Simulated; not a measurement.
The gradient vanishes at this geometry of SiH2(SiH3)2.

```xyz
11

Si     0.6475     0.0000     0.7162
H      0.3421     0.0000     2.1847
H      2.1391     0.0000     0.5586
Si    -0.2400     1.9411    -0.2655
H      0.0740     1.9657    -1.7288
H     -1.7275     1.9642    -0.1002
H      0.3290     3.1739     0.3648
Si    -0.2400    -1.9411    -0.2655
H      0.0740    -1.9657    -1.7288
H      0.3290    -3.1739     0.3648
H     -1.7275    -1.9642    -0.1002
```
Charge 0, spin multiplicity 1.

Minimum or saddle, according to PBE/def2-TZVP, restricted?

Minimum. Vibrational wavenumbers (cm⁻¹): 84, 91, 98, 298, 373, 398, 412, 447, 540, 567, 680, 680, 832, 846, 885, 905, 906, 909, 912, 2135, 2146, 2150, 2153, 2165, 2165, 2166, 2170.
